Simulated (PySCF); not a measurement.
NICS in one family of compounds.

Definitions: NICS(0) = −σiso at the ring centroid; NICS(1) = −σiso and NICS(1)zz = −σzz at ±1 Å along the ring normal z. Level: GIAO PBE0/pcSseg-1 (PySCF, non-relativistic, gas phase) on the GFN2-xTB geometries, one conformer each. Atom numbers follow the mapped SMILES.

Problem. Order these rings by mean NICS(1)zz, lowest (most negative) first (ppm).
A. ring C2–N3–N4–C5–O9 in `[SiH3:1][c:2]1[n:3][n:4][c:5]([CH:6]2[CH2:7][CH2:8]2)[o:9]1`
B. ring C3–N4–N5–C6–O10 in `[CH:1]#[C:2][c:3]1[n:4][n:5][c:6]([CH:7]2[CH2:8][CH2:9]2)[o:10]1`
C. ring C2–N3–N4–C5–O9 in `[Cl:1][c:2]1[n:3][n:4][c:5]([CH:6]2[CH2:7][CH2:8]2)[o:9]1`
D. ring C2–N3–N4–C5–O9 in `[CH3:1][c:2]1[n:3][n:4][c:5]([CH:6]2[CH2:7][CH2:8]2)[o:9]1`

Solution. A (-26.6), B (-24.8), D (-23.6), C (-22.2).

| SMILES | ring | NICS(0) | NICS(1) | NICS(1)zz | HOMA | rms pucker (Å) | ring atoms with four or more neighbours |
| --- | --- | --- | --- | --- | --- | --- | --- |
| [SiH3]c1nnc(C2CC2)o1 | 5-membered ring with 2 N and O; formal bonds all aromatic | -9.7 | -10.6 | -26.6 | 0.39 | 0.00 | 0 |
| C#Cc1nnc(C2CC2)o1 | 5-membered ring with 2 N and O; formal bonds all aromatic | -9.8 | -10.3 | -24.8 | 0.41 | 0.00 | 0 |
| Cc1nnc(C2CC2)o1 | 5-membered ring with 2 N and O; formal bonds all aromatic | -8.7 | -9.6 | -23.6 | 0.35 | 0.00 | 0 |
| Clc1nnc(C2CC2)o1 | 5-membered ring with 2 N and O; formal bonds all aromatic | -8.7 | -9.2 | -22.2 | 0.37 | 0.00 | 0 |

NICS(0) gives another order. The isotropic NICS(1) gives the same order. Over the 4 rings with a HOMA value its correlation coefficient with NICS(1)zz is -0.63. HOMA uses Krygowski's 1993 parameters. NICS(1) and NICS(1)zz are means over the two faces.

Run times: 4 timed runs behind this (PBE0/pcSseg-1 NMR shielding; inputs of 14 to 17 atoms) needed 34 s to 1.7 min of wall time each, on one thread of Arm Neoverse V2 (where recorded). Some hosts were shared with other jobs.
